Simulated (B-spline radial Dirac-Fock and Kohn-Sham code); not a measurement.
## Elastic scattering of 8.44 keV electrons by atomic berkelium

Level of theory: relativistic (Dirac) partial waves in the static field of the Dirac-Fock atom with Furness-McCarthy exchange, without polarisation or absorption potentials; a radial B-spline solver.

| θ (°) | dσ/dΩ (Å²/sr) | Sherman function |
| --- | --- | --- |
| 0 | 164 | 0.000 |
| 0.5 | 148 | 0.000 |
| 1 | 114 | 0.000 |
| 2 | 55.3 | 0.000 |
| 4 | 15.7 | 0.000 |
| 8 | 2.41 | -0.001 |
| 12 | 0.735 | -0.003 |
| 16 | 0.327 | -0.003 |
| 24 | 0.102 | 0.012 |
| 32 | 0.0439 | 0.033 |
| 45 | 0.0171 | -0.022 |
| 60 | 0.00899 | -0.121 |
| 75 | 0.00610 | 0.026 |
| 90 | 0.00380 | 0.280 |
| 105 | 0.00203 | 0.315 |
| 120 | 0.00185 | -0.262 |
| 135 | 0.00371 | -0.367 |
| 150 | 0.00688 | -0.219 |
| 165 | 0.00981 | -0.097 |
| 180 | 0.0110 | 0.000 |

The total elastic cross section is 1.27 Å², the first transport cross section 0.0738 Å² and the second, weighted with (3/2) sin²θ, 0.104 Å². The mean deflection is ⟨1 − cos θ⟩ = 0.0581, and 1.8 % of the collisions scatter beyond 90°.

On this grid of angles the cross section has a minimum near 120°.

Phase shifts modulo π (rad) for κ = −1 to −5: -0.953, 0.198, -1.253, 0.761, -0.072.

Values without a named source are computed, but for edge energies of neutral atoms, which are taken from tables.
